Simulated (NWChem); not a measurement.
```json
[
 {"": "A", "SMILES": "[NH2][Zn][Br]", "formula": "ZnNH2Br", "geometry optimised at": "PBE0/def2-SVP"},
 {"": "B", "SMILES": "N[Te]Br", "formula": "NH2TeBr", "geometry optimised at": "PBE0/def2-SVP"},
 {"": "C", "SMILES": "[NH2][Be][Br]", "formula": "BeNH2Br", "geometry optimised at": "PBE0/def2-SVP"},
 {"": "D", "SMILES": "N[Se]Br", "formula": "NH2SeBr", "geometry optimised at": "PBE0/def2-SVP"}
]
```

**Question.** Rank by vertical ionisation energy (ΔSCF), lowest first, as NWChem gives it at PBE/def2-SVP; def2 core potentials past Kr. Flexible species stand in one conformer each, which need not be the lowest.

**Answer.** B (8.15 eV), D (8.55 eV), A (8.95 eV), C (9.49 eV)
